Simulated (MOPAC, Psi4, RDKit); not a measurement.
Conformational energy of SMILES O(C)c1sc([SeH])cc1. Scanned: dihedral S8–C6–Se7–H14; all other coordinates were relaxed at GFN2-xTB. Points at φ and −φ are mirror images. Heavy atoms are numbered in the order of the SMILES COc1ccc([SeH])s1, hydrogens after them in the order of the atoms that carry them; the mirror image has the same energies with the sign of each dihedral reversed.

Computed with: PBE-D3(BJ)/def2-SVP // GFN2-xTB (Psi4); PM6, restricted, heats of formation // GFN2-xTB (MOPAC); UFF // GFN2-xTB (RDKit).

Energies in kJ/mol, each method relative to its own lowest point.

```json
[
 {"φ / °": "-160", "PBE-D3(BJ)/def2-SVP": "13.7", "PM6": "3.3", "UFF": "24.0"},
 {"φ / °": "-140", "PBE-D3(BJ)/def2-SVP": "9.8", "PM6": "2.4", "UFF": "15.3"},
 {"φ / °": "-120", "PBE-D3(BJ)/def2-SVP": "4.8", "PM6": "1.1", "UFF": "5.7"},
 {"φ / °": "-100", "PBE-D3(BJ)/def2-SVP": "0.9", "PM6": "0.1", "UFF": "0.0"},
 {"φ / °": "-80", "PBE-D3(BJ)/def2-SVP": "0.0", "PM6": "0.0", "UFF": "1.1"},
 {"φ / °": "-60", "PBE-D3(BJ)/def2-SVP": "2.5", "PM6": "0.9", "UFF": "7.6"},
 {"φ / °": "-40", "PBE-D3(BJ)/def2-SVP": "7.1", "PM6": "2.3", "UFF": "15.6"},
 {"φ / °": "-20", "PBE-D3(BJ)/def2-SVP": "11.6", "PM6": "3.8", "UFF": "22.3"},
 {"φ / °": "0", "PBE-D3(BJ)/def2-SVP": "13.5", "PM6": "4.4", "UFF": "25.0"},
 {"φ / °": "20", "PBE-D3(BJ)/def2-SVP": "11.6", "PM6": "3.8", "UFF": "22.3"},
 {"φ / °": "40", "PBE-D3(BJ)/def2-SVP": "7.1", "PM6": "2.3", "UFF": "15.6"},
 {"φ / °": "60", "PBE-D3(BJ)/def2-SVP": "2.5", "PM6": "0.9", "UFF": "7.6"},
 {"φ / °": "80", "PBE-D3(BJ)/def2-SVP": "0.0", "PM6": "0.0", "UFF": "1.1"},
 {"φ / °": "100", "PBE-D3(BJ)/def2-SVP": "0.9", "PM6": "0.1", "UFF": "0.0"},
 {"φ / °": "120", "PBE-D3(BJ)/def2-SVP": "4.8", "PM6": "1.1", "UFF": "5.7"},
 {"φ / °": "140", "PBE-D3(BJ)/def2-SVP": "9.8", "PM6": "2.4", "UFF": "15.3"},
 {"φ / °": "160", "PBE-D3(BJ)/def2-SVP": "13.7", "PM6": "3.3", "UFF": "24.0"},
 {"φ / °": "180", "PBE-D3(BJ)/def2-SVP": "15.1", "PM6": "3.6", "UFF": "27.6"}
]
```
